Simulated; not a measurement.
`C[Si](F)(Cl)Br` + H₂ → `C[SiH](F)Br` + HCl  (hydrogenolysis of the Si–Cl bond)

Calculated with an electronic-structure code (gas phase, PBE0-D4/def2-TZVP geometries, no zero-point term in ΔE). CCSD(T)/CBS adds triple-zeta CCSD(T) − MP2 to the extrapolated MP2 energy (def2 sets, frozen cores). This one scheme is used for every species. DFT in def2-TZVPP. For Br outer-core shells are correlated without core-valence functions, which leaves a few kJ/mol of doubt a bond. Scalar relativity is left out up to krypton.

`C[Si](F)(Cl)Br`:

```xyz
8

C     1.020    0.154   -0.145
Si   -0.768   -0.205    0.080
F    -1.174   -1.497   -0.747
Cl   -1.210   -0.580    2.030
Br   -2.024    1.451   -0.642
H     1.616   -0.691    0.207
H     1.237    0.325   -1.202
H     1.303    1.043    0.420
```

H₂:

```xyz
2

H     0.185    0.214   -0.243
H    -0.185   -0.214    0.243
```

`C[SiH](F)Br`:

Cartesian coordinates in Å:
```
C 0.670 -0.709 -0.304
Si -0.455 0.587 0.372
F 0.226 2.020 0.211
Br -2.357 0.618 -0.758
H 1.619 -0.703 0.239
H 0.215 -1.696 -0.200
H 0.871 -0.530 -1.362
H -0.788 0.413 1.801
```

HCl:

Z-matrix (Å, degrees):
```
Cl
H 1 1.279
```

| level | ΔE (kJ/mol) |
| --- | --- |
| B97M-V | 87.4 |
| HF/def2-TZVPP | 64.8 |

(1) What does CCSD(T)/CBS give? (Best estimate.)

Largest T1 diagnostic among the species: 0.009.

Results:

(1) The calculation gave: +84.1 kJ/mol. The listed levels differ from it by 3.3, -19.3 kJ/mol.

In def2-TZVPP, CCSD(T) changes the Hartree–Fock value by +14.0 kJ/mol (the triples alone add +4.5 kJ/mol) and MP2 changes it by +24.6 kJ/mol. The D4 term adds +11.2 kJ/mol with B3LYP and +5.9 kJ/mol with PBE0; it sums over pairs of atoms, weighted by their polarisabilities, and B3LYP, whose exchange is more repulsive, gets the larger term.

B3LYP here is the variant with VWN-RPA as its local correlation; programs differ in this.

CCSD(T)/CBS has its own doubt, a few kJ/mol and more with outer-core shells, so smaller differences from it don't rank the levels.

Wall times of runs on species here (2 to 8 atoms): PBE0-D4/def2-TZVPP single point (4 runs), 0.05 to 3.9 s each; B97M-V/def2-TZVPP single point (4 runs), 0.15 to 11 s each; PBE0-D4/def2-TZVP relaxation (4 runs), 0.15 to 30 s each; CCSD(T)/def2-TZVPP single point (4 runs), 0.1 s to 3.4 min each; PBE0-D4/def2-TZVP vibrational analysis (4 runs), 0.15 s to 2.5 min each. They ran on 2 to 4 threads of Intel Xeon Platinum 8259CL (where recorded). Some hosts were shared, and the program was a development build.
